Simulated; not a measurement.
# A basis-limit estimate, worked out

An elementary step of C7H17B, singlet (C₃H₉B ([CH3][B]([CH3])[CH3]) + C₄H₈ (C=C(C)C) → C₇H₁₇B ([CH3][B]([CH3])[CH2][C]([CH3])([CH3])[CH3]); B–C broken or loosened, B–C, C–C formed or tightened). “Start” and “end” are the PBE0-D4/def2-TZVP structures reached by relaxing down either side of its saddle point, with the molecules still in contact.

Basis: def2-TZVPP and def2-QZVPP; cores frozen in the correlated methods.

Energies in eV:

| quantity | end | start |
| --- | --- | --- |
| Hartree–Fock, triple zeta (X = 3) | -8157.55480 | -8157.09992 |
| Hartree–Fock, quadruple zeta (X = 4) | -8157.93899 | -8157.48780 |
| MP2 correlation, X = 3 | -36.65835 | -36.32229 |
| MP2 correlation, X = 4 | -38.90091 | -38.56194 |
| CCSD(T) correlation, X = 3 | -40.62707 | -40.38213 |

Problem. Work out the step energy at the basis limit: extrapolate Hartree–Fock as E(X) = E∞ + A exp(−7.88 √X) and the MP2 correlation as E(X) = E∞ + B X^−2.97 (the exponents that Neese and Valeev fitted for def2-TZVPP and QZVPP), then add CCSD(T) − MP2 in triple zeta.

Solution. Each step is linear, so take the differences first (end − start): Hartree–Fock -0.45488 (X = 3) and -0.45119 (X = 4); MP2 correlation -0.33606 and -0.33897; CCSD(T) correlation -0.24494.
Two points give E∞ = E(4) + w [E(4) − E(3)], with w = 1/(exp(7.88 (2 − √3)) − 1) = 0.1377 for Hartree–Fock and w = 1/((4/3)^2.97 − 1) = 0.7407 for the correlation.
Hartree–Fock: -0.45119 + 0.1377 × 0.00369 = -0.4507 eV.
MP2 correlation: -0.33897 + 0.7407 × (-0.00291) = -0.3411 eV.
CCSD(T) − MP2: -0.24494 − (-0.33606) = 0.0911 eV.
Sum: -0.4507 + (-0.3411) + 0.0911 = -0.7007 eV, or -16.16 kcal/mol. Plain CCSD(T) in triple zeta gives -0.6998 eV, so the larger basis shifts the result by -0.0009 eV.

T1 diagnostic: at most 0.012.

Labels in which every atom is bracketed show which atoms are joined, not bond orders.

For scale, one of the runs: CCSD(T)/def2-TZVPP, 486 basis functions, launched by `dft run in.yaml --threads 4 --pin off --events-out ev --progress --plain --max-ram 66560MiB --backend cuda --devices 0, --max-vram 37GiB`. Hardware: 4 CPU threads of an AMD EPYC 7R13 and a share of one NVIDIA H100, shared host. Wall time 53 s; peak host memory 1.3 GiB.
